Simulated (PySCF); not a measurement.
Computed NMR parameters against published values

Numbering as in the mapped SMILES `[OH:1][CH2:2][c:3]1[cH:4][cH:5][cH:6][o:7]1`. Each H is labelled by its parent atom.

Fast rotation and ring inversion assumed for equivalent nuclei, single conformer, relativity neglected, no solvent model. Geometry: GFN2-xTB; σ from GIAO-PBE0/pcSseg-1; PySCF 2.14.0 with density-fitted response routines.

Reference values: estimated from measurements, as parent shift plus tabulated substituent increment (solution, not stated per compound (mostly CDCl3 or CCl4); Pretsch, Buehlmann, Badertscher, Structure Determination of Organic Compounds, 4th ed. (2009)).
```tsv
atoms	quantity	reference	computed	computed, scaled
H(C6)	δ ¹H	7.37	7.51	7.19
H(C5)	δ ¹H	6.31	6.62	6.35
H(C4)	δ ¹H	6.26	6.53	6.26
```

Computed shifts are σ(ref) − σ with the named reference compound (TMS for H and C) calculated as an isolated molecule at the same level. The measured values may be among those fitted. Expected solution values come from regression of measured δ (H and C: mostly CDCl3, vs TMS) on computed σ: ¹H (scatter 0.16 ppm rms, 0.17 ppm with the 2 outliers that the fit left out). A few per cent of atoms miss by over 2 rms, more outside the fitted compound classes. Hydrogens on heteroatoms aren't scaled, only referred to computed TMS.

Question: How far are the unscaled ¹H shifts from the references?

Answer: Mean signed difference +0.24 ppm, mean absolute 0.24 ppm over 3 comparisons; the largest is +0.31 ppm at H(C5) (hydrogen on an aromatic CH).

The PBE0/pcSseg-1 NMR shielding run behind this (13 atoms in its input) took 11 s on one thread (processor not recorded).
